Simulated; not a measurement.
All-electron atom: Mc in [Rn] 5f14 6d10 7s2 7p3 (a chosen configuration; the ground configuration is not known).

Calculated with a radial shooting solver on a logarithmic mesh with Libxc functionals: scalar-relativistic Kohn-Sham, RPBE, spin-polarised, spherical densities, point nucleus; open shells are filled with parallel spins first (spin-orbit coupling, left out, can overturn this in heavy ions).

Energy parts (hartree):
part                        energy
total                  -50659.4588
kinetic                 70750.4381
electron-nucleus      -138454.4740
Hartree                 17768.4133
exchange-correlation     -723.8362

Orbitals (lengths in bohr, moments of r in powers of bohr; <r^-3> diverges for s and p1/2; r(max) is where P^2 peaks; r(90%) holds 90 % of the orbital's charge):
orbital  occ.  eigenvalue (hartree)  r(90%)   <1/r>    r(max)  <r^-3>
1s up       1             -7688.239  0.0177   209.5  0.004769       -
1s down     1             -7688.238  0.0177   209.5  0.004769       -
2s up       1             -1588.539  0.0615   49.11   0.03209       -
2s down     1             -1588.539  0.0615   49.11   0.03209       -
2p up       3             -1154.128  0.0662   32.56   0.03070  132900
2p down     3             -1154.128  0.0662   32.56   0.03070  132900
3s up       1             -428.3128   0.150   17.17   0.09381       -
3s down     1             -428.3124   0.150   17.17   0.09381       -
3p up       3             -313.2270   0.170   12.76    0.1042   35430
3p down     3             -313.2266   0.170   12.76    0.1042   35430
3d up       5             -250.1905   0.162   11.41   0.08666    2961
3d down     5             -250.1901   0.162   11.41   0.08666    2961
4s up       1             -124.1994   0.311   7.433    0.2086       -
4s down     1             -124.1989   0.311   7.433    0.2086       -
4p up       3             -87.16024   0.357   5.821    0.2377   10410
4p down     3             -87.15966   0.357   5.821    0.2377   10410
4d up       5             -63.20851   0.377   5.188    0.2407   823.6
4d down     5             -63.20791   0.377   5.188    0.2407   823.6
4f up       7             -41.48447   0.368   4.817    0.2024   193.3
4f down     7             -41.48390   0.368   4.817    0.2024   193.3
5s up       1             -33.27225   0.599   3.516    0.4146       -
5s down     1             -33.27116   0.599   3.516    0.4146       -
5p up       3             -20.91186   0.707   2.795    0.4820    3034
5p down     3             -20.91091   0.707   2.795    0.4820    3034
5d up       5             -12.09652   0.808   2.392    0.5291   214.2
5d down     5             -12.09526   0.808   2.393    0.5291   214.2
6s up       1              -6.58023    1.20   1.623    0.8116       -
6s down     1              -6.57732    1.20   1.623    0.8116       -
5f up       7              -4.09443   0.981   1.972    0.5769   38.12
5f down     7              -4.09267   0.981   1.972    0.5769   38.12
6p up       3              -3.13935    1.53   1.228    0.9945   651.9
6p down     3              -3.13755    1.53   1.228    0.9948   651.8
6d up       5              -0.79047    2.19  0.8760     1.254   29.31
6d down     5              -0.77838    2.15  0.8855     1.252   29.98
7s up       1              -0.70251    2.96  0.6269     1.802       -
7s down     1              -0.66127    2.91  0.6404     1.779       -
7p up       3              -0.17383    4.85  0.3859     2.669   52.37
7p down     0              -0.11176    4.95  0.3823     2.663   52.09

The highest occupied level is 7p up at -4.730 eV. Spin moment in Bohr magnetons: 3.

Time and hardware: the run behind this took 0.57 s of wall time on one thread (processor not recorded).
